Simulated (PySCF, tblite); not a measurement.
Isomers of C3H8N2Si. Level: GFN2-xTB in tblite, geometry and Hessian alike; calculated harmonic values, unscaled, isolated species. This tight-binding method is rough: wavenumbers can miss measured ones by several per cent, in bad cases by 10 to 20. Modes of hydrogen on silicon can be 10 to 20 % off. One conformer each.

Electronic energies: PBE0/pcSseg-1 single points on the GFN2-xTB geometries (PySCF, gas phase).

```tsv
SMILES	electronic energy, lowest = 0 (kJ/mol)
[H]/N=C\[SiH2]/C=N/C	196.0
C#CCN[SiH2]N	126.8
C=C/C=N\[SiH2]N	39.5
C=C/C=N/[SiH2]N	45.9
C[C@@H](C#N)[SiH2]N	0.0
[SiH3]N1CCC=N1	118.8
[H]/N=C/[C@@H]1C[SiH2]N1	99.5
CN[Si@@H]1CC=N1	58.5
N[SiH](N)C1=CC1	90.3
```

Problem. How do GFN2-xTB zero-point energies change the relative energies?

Solution. 
```csv
SMILES,ZPE (kJ/mol),of it from modes above 1550 cm⁻¹,electronic (kJ/mol),"with ZPE, lowest = 0 (kJ/mol)",lowest mode (cm⁻¹),rings
C[C@@H](C#N)[SiH2]N,276.0,154.9,0.0,0.0,41,0
C=C/C=N\[SiH2]N,272.4,161.6,39.5,36.0,38,0
C=C/C=N/[SiH2]N,271.4,160.8,45.9,41.3,47,0
CN[Si@@H]1CC=N1,283.2,151.4,58.5,65.6,16i,1
N[SiH](N)C1=CC1,278.1,162.8,90.3,92.4,27,1
[H]/N=C/[C@@H]1C[SiH2]N1,279.8,148.1,99.5,103.2,63,1
[SiH3]N1CCC=N1,275.1,140.0,118.8,117.9,41,1
C#CCN[SiH2]N,273.2,157.4,126.8,124.1,56,0
[H]/N=C\[SiH2]/C=N/C,270.3,154.1,196.0,190.3,28,0
```

The zero-point energies span 12.9 kJ/mol, from `[H]/N=C\[SiH2]/C=N/C` to `CN[Si@@H]1CC=N1`. Slightly imaginary modes are left out of the zero-point energy: `CN[Si@@H]1CC=N1` 16.3i cm⁻¹. The order is unchanged.

Problem. And how do the electronic energies of GFN2-xTB itself compare?

Solution. `C[C@@H](C#N)[SiH2]N` 65.7; `C=C/C=N\[SiH2]N` 63.6; `C=C/C=N/[SiH2]N` 68.4; `CN[Si@@H]1CC=N1` 101.7; `N[SiH](N)C1=CC1` 196.9; `[H]/N=C/[C@@H]1C[SiH2]N1` 103.1; `[SiH3]N1CCC=N1` 0.0; `C#CCN[SiH2]N` 108.5; `[H]/N=C\[SiH2]/C=N/C` 247.0 kJ/mol, lowest = 0. Against the energies above, taken from the same isomer `C[C@@H](C#N)[SiH2]N`, the largest difference is 184.5 kJ/mol.

Problem. What do entropy and thermal enthalpy add at 298.15 K and 1 bar (rigid rotor, harmonic oscillator, one conformer each)?

Solution. 
```tsv
SMILES	point group	symmetry number	S (J/(mol K))	H − H(0) (kJ/mol)	ZPE + H − H(0) − TS (kJ/mol)
C[C@@H](C#N)[SiH2]N	C1	1	378.1	25.43	188.7
C=C/C=N\[SiH2]N	C1	1	380.5	25.26	184.2
C=C/C=N/[SiH2]N	C1	1	381.5	25.52	183.2
N[SiH](N)C1=CC1	C1	1	386.6	26.14	188.9
[H]/N=C/[C@@H]1C[SiH2]N1	C1	1	345.5	21.19	198.0
C#CCN[SiH2]N	C1	1	379.6	25.51	185.5
[H]/N=C\[SiH2]/C=N/C	C1	1	393.4	25.79	178.8
```

Not tabulated: `CN[Si@@H]1CC=N1` (lowest mode only 16i cm⁻¹); `[SiH3]N1CCC=N1` (point group not settled).

Wall-clock times with 14 atoms in the input, where recorded: PBE0/pcSseg-1 NMR shielding in PySCF (9 runs), 14 to 40 s each. They ran on one thread of various Arm Neoverse processors (where recorded). The times give a sense of scale. Some hosts were shared, so the times are rough.
